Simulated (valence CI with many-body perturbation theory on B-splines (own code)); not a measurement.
Bh LXXVII: calculated level list

Level of theory: valence CI with perturbative core correlation (CI+MBPT): three valence electrons over a frozen Dirac-Fock core [Ar] 3d10, radial functions for each j: 11 s, 11 p, 10 d, 8 f, 5 g, 2 h, with the one-electron correlation potential Σ1, the two-electron term Σ2, the three-electron term Σ3, Breit, model QED; selected CI, second order for the rest, scaled by the run's own slope (own B-spline code, finite nucleus).

The last digits are not significant, and no measured levels were compared; by estimate large intervals hold to a few tenths of a per cent, small ones and those within an open d or f shell to about a per cent.

Levels 46 to 90 of 169, with energies above the lowest level, (4s^2 4p1/2) J=1/2. "Leading %" is the weight of the configuration and term that name the level; weights of strongly mixed levels are sums over their largest components and can fall short. In the jj column 3d3/2^4 stands for four electrons in 3d with j = 3/2.

| No. | Configuration | Term | J | E (Ry) | Leading % | g | Second component | Leading jj |
| --- | --- | --- | --- | --- | --- | --- | --- | --- |
| 46 | 4s 4p 4d | 4F° | 9/2 | 150.81 | 100 | 1.321 |  | 4s 4p3/2 4d5/2 (100 %) |
| 47 | 4s 4p 4d | 2D° | 5/2 | 152.18 | 45 | 1.350 | 40 % 4s 4p 4d 4P° | 4s 4p3/2 4d5/2 (99 %) |
| 48 | 4s 4p 4d | 2F° | 7/2 | 152.78 | 51 | 1.248 | 37 % 4s 4p 4d 4D° | 4s 4p3/2 4d5/2 (98 %) |
| 49 | 4s 4p 4d | 2D° | 3/2 | 152.97 | 45 | 1.124 | 36 % 4s 4p 4d 2P° | 4s 4p3/2 4d5/2 (98 %) |
| 50 | 4s 4p 4d | 2F° | 7/2 | 153.74 | 64 | 1.218 | 28 % 4s 4p 4d 4D° | 4s 4p3/2 4d5/2 (100 %) |
| 51 | 4s 4p 4d | 2P° | 1/2 | 154.31 | 83 | 0.743 | 9 % 4s 4p 4d 4D° | 4s 4p3/2 4d5/2 (98 %) |
| 52 | 4s 4p 4d | 2P° | 3/2 | 154.78 | 72 | 1.304 | 11 % 4s 4p 4d 4P° | 4s 4p3/2 4d5/2 (99 %) |
| 53 | 4s 4p 4d | 2D° | 5/2 | 155.15 | 60 | 1.113 | 23 % 4s 4p 4d 2F° | 4s 4p3/2 4d5/2 (98 %) |
| 54 | 4p2 4d | 2F | 5/2 | 156.03 | 48 | 0.951 | 40 % 4p2 4d 4F | 4p1/2 4p3/2 4d3/2 (97 %) |
| 55 | 4p2 4d | 4F | 3/2 | 156.33 | 42 | 0.892 | 25 % 4p2 4d 4D | 4p1/2 4p3/2 4d3/2 (99 %) |
| 56 | 4p2 4d | 4D | 1/2 | 156.38 | 80 | 0.170 | 16 % 4p2 4d 2P | 4p1/2 4p3/2 4d3/2 (100 %) |
| 57 | 4p2 4d | 2G | 7/2 | 156.87 | 56 | 1.007 | 25 % 4p2 4d 2F | 4p1/2 4p3/2 4d3/2 (98 %) |
| 58 | 4p2 4d | 2D | 3/2 | 158.45 | 41 | 1.154 | 27 % 4p2 4d 2P | 4p1/2 4p3/2 4d3/2 (96 %) |
| 59 | 4p2 4d | 2D | 5/2 | 158.56 | 37 | 1.133 | 17 % 4p2 4d 2F | 4p1/2 4p3/2 4d3/2 (95 %) |
| 60 | 4p2 4d | 2P | 1/2 | 158.66 | 38 | 1.686 | 33 % 4p2 4d 4P | 4p1/2 4p3/2 4d3/2 (95 %) |
| 61 | 4s 4d2 | 4F | 3/2 | 162.99 | 72 | 0.525 | 22 % 4s 4d2 2D | 4s 4d3/2^2 (96 %) |
| 62 | 4s 4d2 | 4F | 5/2 | 163.84 | 37 | 1.046 | 26 % 4s 4d2 2D | 4s 4d3/2^2 (93 %) |
| 63 | 4s 4d2 | 4P | 1/2 | 164.67 | 49 | 2.114 | 34 % 4s 4d2 2S | 4s 4d3/2^2 (95 %) |
| 64 | 4p2 4d | 4D | 7/2 | 166.39 | 49 | 1.301 | 34 % 4p2 4d 4F | 4p1/2 4p3/2 4d5/2 (99 %) |
| 65 | 4p2 4d | 2G | 9/2 | 166.77 | 63 | 1.170 | 32 % 4p2 4d 4F | 4p1/2 4p3/2 4d5/2 (94 %) |
| 66 | 4p2 4d | 2P | 3/2 | 167.19 | 50 | 1.321 | 22 % 4p2 4d 4P | 4p1/2 4p3/2 4d5/2 (98 %) |
| 67 | 4p2 4d | 2D | 5/2 | 167.35 | 39 | 1.099 | 27 % 4p2 4d 2F | 4p1/2 4p3/2 4d5/2 (96 %) |
| 68 | 4p2 4d | 4P | 5/2 | 168.43 | 44 | 1.288 | 27 % 4p2 4d 2D | 4p1/2 4p3/2 4d5/2 (97 %) |
| 69 | 4p2 4d | 2F | 7/2 | 168.48 | 64 | 1.130 | 18 % 4p2 4d 4F | 4p1/2 4p3/2 4d5/2 (93 %) |
| 70 | 4p2 4d | 2D | 3/2 | 168.96 | 59 | 0.928 | 18 % 4p2 4d 2P | 4p1/2 4p3/2 4d5/2 (96 %) |
| 71 | 4p2 4d | 2P | 1/2 | 168.98 | 52 | 1.215 | 38 % 4p2 4d 2S | 4p1/2 4p3/2 4d5/2 (95 %) |
| 72 | 4s 4d2 | 4F | 7/2 | 172.32 | 42 | 1.131 | 16 % 4s 4p 4f 4F | 4s 4d3/2 4d5/2 (54 %) |
| 73 | 4s 4d2 | 4F | 5/2 | 172.58 | 32 | 1.105 | 21 % 4s 4p 4f 4F | 4s 4d3/2 4d5/2 (59 %) |
| 74 | 4s 4d2 | 2G | 9/2 | 172.72 | 35 | 1.144 | 25 % 4s 4p 4f 4G | 4s 4p3/2 4f5/2 (51 %) |
| 75 | 4s 4d2 | 4P | 3/2 | 173.11 | 52 | 1.262 | 14 % 4s 4p 4f 4D | 4s 4d3/2 4d5/2 (69 %) |
| 76 | 4s 4p 4f | 4D | 3/2 | 173.59 | 40 | 1.206 | 35 % 4s 4d2 4P | 4s 4p3/2 4f5/2 (62 %) |
| 77 | 4s 4d2 | 2G | 7/2 | 173.60 | 34 | 1.003 | 20 % 4s 4d2 2F | 4s 4d3/2 4d5/2 (70 %) |
| 78 | 4s 4p 4f | 4F | 5/2 | 173.68 | 26 | 1.153 | 21 % 4s 4d2 4P | 4s 4p3/2 4f5/2 (55 %) |
| 79 | 4s 4p 4f | 4D | 1/2 | 173.73 | 100 | -0.006 |  | 4s 4p3/2 4f5/2 (100 %) |
| 80 | 4s 4p 4f | 4F | 7/2 | 173.78 | 27 | 1.120 | 25 % 4s 4d2 4F | 4s 4p3/2 4f5/2 (58 %) |
| 81 | 4s 4d2 | 2F | 5/2 | 174.18 | 47 | 1.029 | 14 % 4s 4d2 4P | 4s 4d3/2 4d5/2 (75 %) |
| 82 | 4s 4d2 | 2P | 3/2 | 174.63 | 38 | 1.071 | 22 % 4s 4d2 2D | 4s 4d3/2 4d5/2 (78 %) |
| 83 | 4s 4d2 | 2G | 9/2 | 174.90 | 33 | 1.185 | 26 % 4s 4p 4f 4G | 4s 4d3/2 4d5/2 (44 %) |
| 84 | 4s 4d2 | 2P | 1/2 | 175.02 | 64 | 1.271 | 30 % 4s 4d2 4P | 4s 4d3/2 4d5/2 (94 %) |
| 85 | 4s 4p 4f | 2F | 5/2 | 175.36 | 52 | 0.937 | 16 % 4s 4p 4f 4D | 4s 4p3/2 4f5/2 (78 %) |
| 86 | 4s 4p 4f | 2D | 3/2 | 175.87 | 64 | 0.770 | 18 % 4s 4p 4f 4F | 4s 4p3/2 4f5/2 (90 %) |
| 87 | 4p 4d2 | 4G° | 5/2 | 175.87 | 50 | 0.748 | 37 % 4p 4d2 2F° | 4p1/2 4d3/2^2 (100 %) |
| 88 | 4s 4p 4f | 2G | 7/2 | 176.23 | 34 | 1.007 | 26 % 4s 4p 4f 2F | 4s 4p3/2 4f5/2 (53 %) |
| 89 | 4s 4p 4f | 4G | 11/2 | 176.28 | 100 | 1.261 |  | 4s 4p3/2 4f7/2 (100 %) |
| 90 | 4s 4p 4f | 4F | 9/2 | 176.74 | 44 | 1.217 | 42 % 4s 4p 4f 2G | 4s 4p3/2 4f7/2 (81 %) |

Where two levels of one J and parity lie close, their mixing, g and order are uncertain.

Run time: the calculation behind this took 2.6 min (wall time) on one thread of Arm Neoverse N1. The host was shared with other jobs.
